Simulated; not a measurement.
**Relative stability**

The two ends of one reaction step of C$_{4}$H$_{12}$S$_{2}$Zn$_{2}$, singlet (PBE0-D4/def2-TZVP).

A:

Zn1  (-0.884, 0.740, 0.542)
C2  (-1.036, 1.677, -1.186)
C3  (-0.351, 0.975, -2.356)
C4  (-1.080, -0.376, 2.153)
C5  (0.007, -1.421, 2.389)
H6  (2.249, 1.773, -0.304)
S7  (2.040, 1.051, 0.811)
Zn8  (1.869, -0.828, -0.282)
S9  (1.696, -2.677, -1.387)
H10  (-0.628, 2.687, -1.069)
H11  (-2.099, 1.811, -1.418)
H12  (0.729, 0.860, -2.194)
H13  (-0.756, -0.028, -2.527)
H14  (-0.454, 1.523, -3.299)
H15  (-1.141, 0.293, 3.020)
H16  (-2.056, -0.871, 2.094)
H17  (0.989, -0.958, 2.543)
H18  (-0.181, -2.031, 3.280)
H19  (0.095, -2.124, 1.552)
H20  (0.993, -2.076, -2.364)
(Å)

B:

Zn1  (0.963, -0.016, 1.233)
C2  (-0.493, 2.000, -1.214)
C3  (-0.559, 0.734, -2.047)
C4  (-0.804, -0.165, 2.039)
C5  (-0.936, -1.201, 3.152)
H6  (0.501, 2.144, -0.781)
S7  (2.952, 0.179, 0.377)
Zn8  (2.491, -0.885, -1.430)
S9  (2.053, -1.967, -3.257)
H10  (-0.711, 2.882, -1.820)
H11  (-1.217, 1.979, -0.396)
H12  (0.180, 0.743, -2.853)
H13  (-0.384, -0.164, -1.443)
H14  (-1.540, 0.606, -2.511)
H15  (-1.074, 0.831, 2.407)
H16  (-1.506, -0.384, 1.228)
H17  (-0.267, -0.988, 3.990)
H18  (-1.955, -1.230, 3.554)
H19  (-0.701, -2.209, 2.803)
H20  (3.007, -2.887, -3.031)
(Å)

Computed with an electronic-structure code (basis: def2-TZVPP); correlated methods freeze the cores. The 3s and 3p shells of Cu and Zn are frozen; filled d shells are correlated. B3LYP uses VWN-RPA correlation.

Q: Which structure is lower at CCSD(T), and by how much? (An estimate is asked for; the value comes from the calculation.)

A: By the calculation: B, by 32.53 kcal/mol (electronic energy, against the other). By their contacts, A is a complex of C₄H₁₀Zn ([CH3][CH2][Zn][CH2][CH3]) + ZnH₂S₂ ([SH][Zn][SH]) and B is a complex of C₂H₆S₂Zn₂ ([CH3][CH2][Zn][S][Zn][SH]) + C₂H₆ (CC).

All methods give the same order:

```json
{"method": "SPW92", "E(B) − E(A) (kcal/mol)": "-28.05"}
{"method": "PBE-D4", "E(B) − E(A) (kcal/mol)": "-31.36"}
{"method": "BLYP-D4", "E(B) − E(A) (kcal/mol)": "-31.56"}
{"method": "r2SCAN-D4", "E(B) − E(A) (kcal/mol)": "-33.02"}
{"method": "B97M-V", "E(B) − E(A) (kcal/mol)": "-34.21"}
{"method": "PBE0-D4", "E(B) − E(A) (kcal/mol)": "-32.93"}
{"method": "B3LYP-D4", "E(B) − E(A) (kcal/mol)": "-32.99"}
{"method": "r2SCAN0-D4", "E(B) − E(A) (kcal/mol)": "-34.06"}
{"method": "BHLYP-D4", "E(B) − E(A) (kcal/mol)": "-34.86"}
{"method": "CAM-B3LYP-D4", "E(B) − E(A) (kcal/mol)": "-33.22"}
{"method": "wB97X-V", "E(B) − E(A) (kcal/mol)": "-32.94"}
{"method": "wB97M-V", "E(B) − E(A) (kcal/mol)": "-31.97"}
{"method": "B2PLYP", "E(B) − E(A) (kcal/mol)": "-35.23"}
{"method": "PBE-QIDH", "E(B) − E(A) (kcal/mol)": "-34.36"}
{"method": "RPA on PBE", "E(B) − E(A) (kcal/mol)": "-30.87"}
{"method": "HF", "E(B) − E(A) (kcal/mol)": "-42.38"}
{"method": "MP2", "E(B) − E(A) (kcal/mol)": "-32.95"}
{"method": "CCSD", "E(B) − E(A) (kcal/mol)": "-33.62"}
{"method": "CCSD(T)", "E(B) − E(A) (kcal/mol)": "-32.53"}
```

No T1 diagnostic of these runs exceeds 0.014.

Labels in which every atom is bracketed show which atoms are joined, not bond orders.

For scale, one of the runs: CCSD(T)/def2-TZVPP, 504 basis functions, launched by `dft run in.yaml --threads 4 --pin off --events-out ev --progress --plain --max-ram 66560MiB --backend cuda --devices 0, --max-vram 37GiB`. Hardware: 4 CPU threads of an AMD EPYC 7R13 and a share of one NVIDIA H100, shared host. Wall time 2.1 min; peak host memory 2.5 GiB.
